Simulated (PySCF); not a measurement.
Isomers of C7H16BOP. Theory: PBE0-D3(BJ)/def2-SVP geometry optimisation, gas phase (PySCF). One conformer each; no zero-point energy, no entropy. No frequencies were run at this level. Point groups hold within 0.08 Å.

Question: Order them by energy at this level, lowest first, and give relative energies in kJ/mol.
A. `[BH3-:1][P@@H+:2]([CH2:3][O:4][CH3:5])[C:6]1=[CH:7][CH2:8][CH2:9][CH2:10]1` with B1–P2–C3–O4 180°, P2–C3–O4–C5 179°, B1–P2–C6–C7 -10°, C6–C7–C8–C9 -14°, C7–C8–C9–C10 22°, C8–C9–C10–C6 -22°, P2–C6–C10–C9 -169°
B. `[BH3-:1][P@+:2]1([C:3]([CH3:4])([CH3:5])[CH3:6])[CH:7]=[C:8]1[O:9][CH3:10]` with C7–C8–O9–C10 -176°

Answer: A (0.0), B (110.2).

As drawn, the higher has a three-membered ring, which the lower lacks.

| SMILES | E (Eh) | E rel (kJ/mol) | dipole (D) | point group | A, B, C (MHz) |
| --- | --- | --- | --- | --- | --- |
| [BH3-][P@@H+](COC)C1=CCCC1 | -716.82518 | 0.0 | 5.07 | C1 | 1398, 792.7, 559.0 |
| [BH3-][P@+]1(C(C)(C)C)C=C1OC | -716.78320 | 110.2 | 4.85 | C1 | 1530, 846.9, 774.1 |

How do the relative energies change in single points at PBE0/pcSseg-1 (no added dispersion term) on the same geometries?

```json
{"SMILES": "[BH3-][P@@H+](COC)C1=CCCC1", "PBE0-D3(BJ)/def2-SVP (kJ/mol)": "0.0", "PBE0/pcSseg-1 (kJ/mol)": "0.0", "shift": "0.0"}
{"SMILES": "[BH3-][P@+]1(C(C)(C)C)C=C1OC", "PBE0-D3(BJ)/def2-SVP (kJ/mol)": "110.2", "PBE0/pcSseg-1 (kJ/mol)": "115.1", "shift": "+4.9"}
```

Each column counts from its own lowest isomer. The order is unchanged; the largest shift is 4.9 kJ/mol.

Wall time of the runs with 26 atoms in the input: PBE0/pcSseg-1 NMR shielding (2 runs), 71 s to 2.2 min each; PBE0-D3(BJ)/def2-SVP geometry optimisation (2 runs), 5.1 to 9.2 min each. They ran on one thread of Arm Neoverse N1 or Arm Neoverse V2. The times give a sense of scale, and aren't a controlled comparison. The hosts were shared, so the times are rough.
